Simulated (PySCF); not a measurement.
C$_{6}$H$_{12}$O$_{2}$Si, singlet, geometry from GFN2-xTB; MN15/STO-3G in PySCF.

Starting point, a job that works:

Input for PySCF:
```python
from pyscf import gto, scf, dft

mol = gto.M(
    atom='''
C     3.293177   -0.047959   -0.298071
C     2.599550   -0.641589    0.662060
C     1.122965   -0.589806    0.750703
O     0.499040   -1.133956    1.629472
O     0.547676    0.105490   -0.218220
Si   -1.113436    0.334790   -0.372732
C    -1.166701    1.397374   -1.946118
C    -1.770836    1.265223    1.150148
C    -1.968019   -1.347889   -0.607937
H     2.797114    0.511470   -1.073936
H     4.368206   -0.100308   -0.340836
H     3.070904   -1.208630    1.452009
H    -2.191842    1.644183   -2.197982
H    -0.624776    2.329221   -1.819520
H    -0.734255    0.878379   -2.795638
H    -1.620049    0.677121    2.050820
H    -2.832078    1.474892    1.063439
H    -1.256969    2.213451    1.286655
H    -1.565797   -1.879207   -1.466860
H    -3.036634   -1.235935   -0.760389
H    -1.820258   -1.976095    0.265753
''',
    basis='sto-3g',
    charge=0,
    spin=0,
    verbose=4,
)

mf = dft.RKS(mol)
mf.xc = 'mn15'
mf.kernel()
mf.analyze()
```

It converges to -664.61522 Eh.

Edit:
```diff
     spin=0,
+    max_memory=4,
 )
```

Q: What happens when this is run?

A: max_memory was typed in GB, but PySCF reads MB. The program accepts it and gives the same energy as the correct input, -664.61522 Eh, so here the slip does no harm.

Edit:
```diff
     atom='''
-C     3.293177   -0.047959   -0.298071
-C     2.599550   -0.641589    0.662060
-C     1.122965   -0.589806    0.750703
-O     0.499040   -1.133956    1.629472
-O     0.547676    0.105490   -0.218220
-Si   -1.113436    0.334790   -0.372732
-C    -1.166701    1.397374   -1.946118
-C    -1.770836    1.265223    1.150148
-C    -1.968019   -1.347889   -0.607937
-H     2.797114    0.511470   -1.073936
-H     4.368206   -0.100308   -0.340836
-H     3.070904   -1.208630    1.452009
-H    -2.191842    1.644183   -2.197982
-H    -0.624776    2.329221   -1.819520
-H    -0.734255    0.878379   -2.795638
-H    -1.620049    0.677121    2.050820
-H    -2.832078    1.474892    1.063439
-H    -1.256969    2.213451    1.286655
-H    -1.565797   -1.879207   -1.466860
-H    -3.036634   -1.235935   -0.760389
-H    -1.820258   -1.976095    0.265753
+C     3.29317671   -0.04795943   -0.29807079
+C     2.59954963   -0.64158893    0.66205982
+C     1.12296510   -0.58980606    0.75070307
+O     0.49904034   -1.13395576    1.62947223
+O     0.54767623    0.10548990   -0.21821987
+Si   -1.11343631    0.33479046   -0.37273199
+C    -1.16670082    1.39737402   -1.94611805
+C    -1.77083648    1.26522252    1.15014823
+C    -1.96801907   -1.34788894   -0.60793679
+H     2.79711380    0.51146999   -1.07393570
+H     4.36820603   -0.10030812   -0.34083557
+H     3.07090419   -1.20862969    1.45200899
+H    -2.19184244    1.64418251   -2.19798187
+H    -0.62477633    2.32922120   -1.81952034
+H    -0.73425531    0.87837927   -2.79563769
+H    -1.62004897    0.67712069    2.05082039
+H    -1.25696945    2.21345120    1.28665470
+H    -1.56579707   -1.87920715   -1.46686019
+H    -3.03663367   -1.23593528   -0.76038877
+H    -1.82025780   -1.97609515    0.26575340
 ''',
```

Q: What does the program do after this edit?

A: The line of atom 17 (H) was lost. The program stops before any SCF cycle: `RuntimeError: Electron number 77 and spin 0 are not consistent`.

Edit:
```diff
     atom='''
-C     3.293177   -0.047959   -0.298071
-C     2.599550   -0.641589    0.662060
-C     1.122965   -0.589806    0.750703
-O     0.499040   -1.133956    1.629472
-O     0.547676    0.105490   -0.218220
-Si   -1.113436    0.334790   -0.372732
-C    -1.166701    1.397374   -1.946118
-C    -1.770836    1.265223    1.150148
-C    -1.968019   -1.347889   -0.607937
-H     2.797114    0.511470   -1.073936
-H     4.368206   -0.100308   -0.340836
-H     3.070904   -1.208630    1.452009
-H    -2.191842    1.644183   -2.197982
-H    -0.624776    2.329221   -1.819520
-H    -0.734255    0.878379   -2.795638
-H    -1.620049    0.677121    2.050820
-H    -2.832078    1.474892    1.063439
-H    -1.256969    2.213451    1.286655
-H    -1.565797   -1.879207   -1.466860
-H    -3.036634   -1.235935   -0.760389
-H    -1.820258   -1.976095    0.265753
+C     3.29317671   -0.04795943   -0.29807079
+C     2.59954963   -0.64158893    0.66205982
+C     1.12296510   -0.58980606    0.75070307
+O     0.49904034   -1.13395576    1.62947223
+O     0.54767623    0.10548990   -0.21821987
+Si   -1.11343631    0.33479046   -0.37273199
+C    -1.16670082    1.39737402   -1.94611805
+C    -1.77083648    1.26522252    1.15014823
+C    -1.96801907   -1.34788894   -0.60793679
+H     2.79711380    0.51146999   -1.07393570
+H     4.36820603   -0.10030812   -0.34083557
+H     3.07090419   -1.20862969    1.45200899
+H    -2.19184244    1.64418251   -2.19798187
+H    -0.62477633    2.32922120   -1.81952034
+H    -0.62477633    2.32922120   -1.81952034
+H    -0.73425531    0.87837927   -2.79563769
+H    -1.62004897    0.67712069    2.05082039
+H    -2.83207756    1.47489184    1.06343873
+H    -1.25696945    2.21345120    1.28665470
+H    -1.56579707   -1.87920715   -1.46686019
+H    -3.03663367   -1.23593528   -0.76038877
+H    -1.82025780   -1.97609515    0.26575340
 ''',
```

Q: What does the program do after this edit?

A: The line of atom 14 was pasted twice. The program stops before any SCF cycle: `RuntimeError: Electron number 79 and spin 0 are not consistent`.

Edit:
```diff
     atom='''
-C     3.293177   -0.047959   -0.298071
-C     2.599550   -0.641589    0.662060
-C     1.122965   -0.589806    0.750703
-O     0.499040   -1.133956    1.629472
-O     0.547676    0.105490   -0.218220
-Si   -1.113436    0.334790   -0.372732
-C    -1.166701    1.397374   -1.946118
-C    -1.770836    1.265223    1.150148
-C    -1.968019   -1.347889   -0.607937
-H     2.797114    0.511470   -1.073936
-H     4.368206   -0.100308   -0.340836
-H     3.070904   -1.208630    1.452009
-H    -2.191842    1.644183   -2.197982
-H    -0.624776    2.329221   -1.819520
-H    -0.734255    0.878379   -2.795638
-H    -1.620049    0.677121    2.050820
-H    -2.832078    1.474892    1.063439
-H    -1.256969    2.213451    1.286655
-H    -1.565797   -1.879207   -1.466860
-H    -3.036634   -1.235935   -0.760389
-H    -1.820258   -1.976095    0.265753
+C     3.29317671   -0.04795943   -0.29807079
+C     2.59954963   -0.64158893    0.66205982
+C     1.12296510   -0.58980606    0.75070307
+O     0.49904034   -1.13395576    1.62947223
+O     0.54767623    0.10548990   -0.21821987
+Si   -1.11343631    0.33479046   -0.37273199
+C    -1.16670082    1.39737402   -1.94611805
+C    -1.77083648    1.26522252    1.15014823
+C    -1.96801907   -1.34788894   -0.60793679
+H     2.79711380    0.51146999   -1.07393570
+H     4.36820603   -0.10030812   -0.34083557
+H     3.07090419   -1.20862969    1.45200899
+H    -2.19184244    1.64418251   -2.19798187
+H    -0.62477633    2.32922120   -1.81952034
+H    -1.03696717    1.24167560   -2.20097394
+H    -1.62004897    0.67712069    2.05082039
+H    -2.83207756    1.47489184    1.06343873
+H    -1.25696945    2.21345120    1.28665470
+H    -1.56579707   -1.87920715   -1.46686019
+H    -3.03663367   -1.23593528   -0.76038877
+H    -1.82025780   -1.97609515    0.26575340
 ''',
```

Q: What happens when this is run?

A: Atom 15 was placed far too close to atom 7. The run ends without an error, but with the wrong result: -661.58437 Eh against -664.61522 Eh for the correct input (3.03 Eh). Signs: nuclear repulsion 555.47 Eh in place of 547.26 Eh.
